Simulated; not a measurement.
Harmonic frequencies (cm⁻¹) at PBE0-D4/def2-TZVP from the program: 77, 116, 167, 232, 321, 436, 482, 495, 671, 730, 765, 850, 894, 908, 927, 947, 2211, 2242, 2402, 2712, 3893.

Each molecule was computed in one conformer, which needn't be the lowest.

(1) Which molecule is it?
A. `O[SiH](P)S`
B. `O[SiH2]PS`
C. `C=C1N[SiH2]1`
D. `OP([SiH3])S`

Results:

(1) B.

Wall times of runs on species here: PBE0-D4/def2-TZVP vibrational analysis (4 runs), 1.9 to 2.9 min each. They ran on 2 threads of various AMD EPYC, Arm Neoverse and Intel Xeon processors. Shared hosts; development build.
